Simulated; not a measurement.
Consider the ligand exchange at the Si–Cl bond: `C[Si](O)(Cl)Br` + CH₃OH → `CO[Si](C)(O)Br` + HCl.

Gas-phase electronic energies from the program, PBE0-D4/def2-TZVP geometries. CCSD(T)/CBS adds triple-zeta CCSD(T) − MP2 to the extrapolated MP2 energy (def2 sets, frozen cores). This one scheme is used for every species. DFT in def2-TZVPP. B3LYP here is the variant with VWN-RPA as its local correlation; programs differ in this. For Br outer-core shells are correlated without core-valence functions, which leaves a few kJ/mol of doubt a bond. Scalar relativity is left out up to krypton. One conformer a species, not always the lowest.

(1) Is it downhill or uphill in electronic energy at CCSD(T)/CBS, and by how much? (An estimate is asked.)

(2) What do these levels give: ωB97X-V, ωB97M-V, B2PLYP, PBE, r2SCAN, PBE0, B3LYP, HF/def2-TZVPP, HF/def2-QZVPP, MP2/def2-QZVPP, HF/CBS(def2), CCSD/CBS(def2)? (Best estimate.)

Largest T1 diagnostic among the species: 0.010.

## Answers

(1) The calculation gave: Downhill: ΔE = -0.12 eV.

(2) The calculation gave: ωB97X-V -0.11, ωB97M-V -0.11, B2PLYP -0.12, PBE 0.00, r2SCAN -0.08, PBE0 -0.02, B3LYP -0.10, HF/def2-TZVPP -0.16, HF/def2-QZVPP -0.17, MP2/def2-QZVPP -0.10, HF/CBS(def2) -0.17, CCSD/CBS(def2) -0.13 eV.

The D4 term adds −0.04 eV with B3LYP and −0.03 eV with PBE0; it sums over pairs of atoms, weighted by their polarisabilities, and B3LYP, whose exchange is more repulsive, gets the larger term.

Wall times of runs on species here (2 to 13 atoms): PBE0-D4/def2-TZVPP single point (4 runs), 0.2 to 7 s each on 2 to 4 threads, plus one NVIDIA H100 GPU for one of the runs; CCSD(T)/def2-QZVPP single point (2 runs), 0.95 to 87 s each on 2 threads. They ran on AMD EPYC 7R13 or Arm Neoverse N1 (where recorded). Some hosts and some GPUs were shared with other jobs. The program was a development build.
